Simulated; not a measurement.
Calculated with an electronic-structure code (gas phase, PBE0-D4/def2-TZVP geometries, no zero-point term in ΔE). CCSD(T)/CBS is the MP2 limit (def2-TZVPP, def2-QZVPP) plus CCSD(T) − MP2 in def2-TZVPP, frozen cores. Functionals use def2-TZVPP. B3LYP here is the variant with VWN-RPA as its local correlation; programs differ in this. Each species was taken in one conformer, which may not be the lowest.

Reaction (formal exchange of groups at the Al–N bond): `[NH2][Al]([OH])[F]` + `CCCF` → `[OH][Al]([F])[CH2]CF` + CH₃NH₂

CCSD(T)/CBS gives +31.1 kcal/mol.

Another level gave +29.4 kcal/mol. Which?
A. MP2/def2-TZVPP
B. revPBE-D4/def2-TZVPP
C. B3LYP/def2-TZVPP
D. PBE-QIDH/def2-TZVPP

C. B3LYP 29.4, PBE-QIDH 30.6, revPBE-D4 27.4, MP2/def2-TZVPP 31.8 kcal/mol.

Largest T1 diagnostic among the species: 0.012.

From PBE to PBE0 (25 % exact exchange), in def2-TZVPP and without D4, ΔE moves by +1.5 kcal/mol. At CCSD(T), def2-SVP lies −1.6 kcal/mol from the extrapolated value and def2-TZVPP −0.3 kcal/mol.

CCSD(T)/CBS has its own doubt, a few kJ/mol and more with outer-core shells, so smaller differences from it don't rank the levels.

Wall times of runs on species here (7 to 11 atoms): revPBE-D4/def2-TZVPP single point (4 runs), 0.85 to 9.5 s each; PBE0-D4/def2-TZVP vibrational analysis (4 runs), 25 s to 6.2 min each. They ran on 2 to 4 threads of Intel Xeon Platinum 8175M (where recorded). Some hosts were shared, and the program was a development build.
